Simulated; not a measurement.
Values are calculated unless marked as measured or tabulated.
Species: Lr4+. Configuration: [Rn] 5f13. Code: a radial shooting solver on a logarithmic mesh with Libxc functionals. Model: scalar-relativistic Kohn-Sham, exchange-only LDA, spin-polarised, spherical densities, point nucleus; open shells are filled with parallel spins first (spin-orbit coupling, left out, can overturn this in heavy ions).

Normalised radial functions P(r) = r R(r), r in bohr:

```
   r/bohr * 5d down, o 7s up (the largest magnitude, 1.39, reaches the edge; | marks zero, & curves that meet)
 0.001438                             *o
 0.001949                             *o
 0.002663                             *o
 0.003638                             *o
  0.00493                             *o
 0.006736                             *o
 0.009129                             *o
  0.01247                             o*
   0.0169                            o|*
  0.02309                           o |  *
  0.03129                           o |    *
  0.04275                            o|      *
  0.05794                             |o        *
  0.07916                             | o        *
   0.1073                             | o    *
   0.1466                          * o|
   0.2002               *         o   |
   0.2714               *            o|
   0.3707                             |  *o
   0.5024                             |   o                 *
   0.6864                          o  |                          *
   0.9302                     o       |                 *
    1.271                           o |      *
    1.722                             | *      o
    2.353                             *              o
    3.189                             *          o
    4.357                             *    o
    5.904                             *o
    8.066                             &
```

5d down: eigenvalue -200.34 eV, 2 radial nodes at r = 0.134, 0.357 bohr, <r> = 0.700 bohr, 90 % of the charge inside 1.02 bohr. 7s up (empty): eigenvalue -34.771 eV, 6 radial nodes at r = 0.0123, 0.0522, 0.135, 0.292, 0.605, 1.36 bohr, <r> = 2.61 bohr, 90 % of the charge inside 3.66 bohr.

Run time: the run behind this took 0.52 s (wall time) on one thread (processor not recorded).
